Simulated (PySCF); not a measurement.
Compound: 2-furaldehyde, C5H4O2.
Geometry (GFN2-xTB, Å), atoms numbered from 1 in this order:
```
atom  x, y, z in Å
O1    -2.7197    0.9626    0.3111
C2    -2.0534   -0.0222    0.1071
C3    -0.6091   -0.0468    0.0217
C4     0.3268    0.9600    0.1428
C5     1.5822    0.3526   -0.0289
C6     1.3281   -0.9746   -0.2427
O7     0.0208   -1.2245   -0.2145
H8    -2.5106   -1.0202   -0.0343
H9     0.1145    1.9923    0.3310
H10    2.5409    0.8276    0.0012
H11    1.9848   -1.8042   -0.4205
```

The closed-shell SCF was solved with PySCF and density fitting under several settings on one GFN2-xTB geometry (grid level 2 and gas phase unless stated).

| settings | basis functions | SCF cycles | E (Eh) | HOMO (eV) | LUMO (eV) | dipole (D) |
| --- | --- | --- | --- | --- | --- | --- |
| PBE0/pcSseg-1 | 139 | 15 | -342.9286 | -7.29 | -1.84 | 3.70 |
| CAM-B3LYP/def2-SVPD | 178 | 15 | -342.9606 | -8.55 | -0.87 | 3.78 |
| OPBE/pcSseg-1, grid level 4 | 139 | 18 | -343.1647 | -5.84 | -2.63 | 3.61 |
| PBE0/pcseg-1 | 118 | 15 | -342.8945 | -7.34 | -1.87 | 3.71 |
| HSE06/6-311G**, grid level 3, energy threshold 1e-11 Eh | 150 | 14 | -343.0783 | -6.77 | -2.09 | 3.65 |

Question: Estimate the rows for these settings: (1) BHandHLYP/6-311G**; (2) PBE0/6-311+G(2d,p), IEF-PCM benzene, energy threshold 1e-06 Eh.

Answer: 
| settings | basis functions | SCF cycles | E (Eh) | HOMO (eV) | LUMO (eV) | dipole (D) |
| --- | --- | --- | --- | --- | --- | --- |
| BHandHLYP/6-311G** | 150 | 15 | -343.2375 | -7.97 | -0.65 | 3.72 |
| PBE0/6-311+G(2d,p), IEF-PCM benzene, energy threshold 1e-06 Eh | 213 | 9 | -343.0688 | -7.18 | -1.89 | 4.41 |

Question: Over all rows, what range does the HOMO–LUMO gap span?

Answer: From 3.21 eV (OPBE/pcSseg-1, grid level 4) to 7.68 eV (CAM-B3LYP/def2-SVPD). The functional of the narrowest has no exact exchange, that of the widest range-separated exact exchange.

Question: And the dipole moment?

Answer: From 3.61 D (OPBE/pcSseg-1, grid level 4) to 4.41 D (PBE0/6-311+G(2d,p), IEF-PCM benzene, energy threshold 1e-06 Eh); the largest is 1.22 times the smallest, and the median is 3.71 D.

Question: Compare two rows with the functional PBE0: PBE0/pcseg-1 and PBE0/pcSseg-1. Which energy is lower, and by how much?

Answer: PBE0/pcSseg-1 (139 functions) lies 0.0341 Eh or 21 kcal/mol below PBE0/pcseg-1 (118 functions).

Cycle counts include a coarse-grid stage where the run had one. All basis functions are spherical, in the Pople sets too. The structure is a single GFN2-xTB conformer; no vibrational corrections.

Wall time of the runs with 11 atoms in the input: PBE0/pcSseg-1 NMR shielding, 14 s; PBE0/pcseg-1 NMR shielding, 16 s; BHandHLYP/6-311G** NMR shielding, 19 s; TDDFT CAM-B3LYP/def2-SVPD, 26 s; PBE0/6-311+G(2d,p) NMR shielding, 31 s; HSE06/6-311G** indirect spin-spin coupling, 49 s; OPBE/pcSseg-1 NMR shielding, 54 s. They ran on one thread of Intel Xeon Platinum 8259CL (where recorded). Each time covers all that its run computed. Some hosts were shared with other jobs.
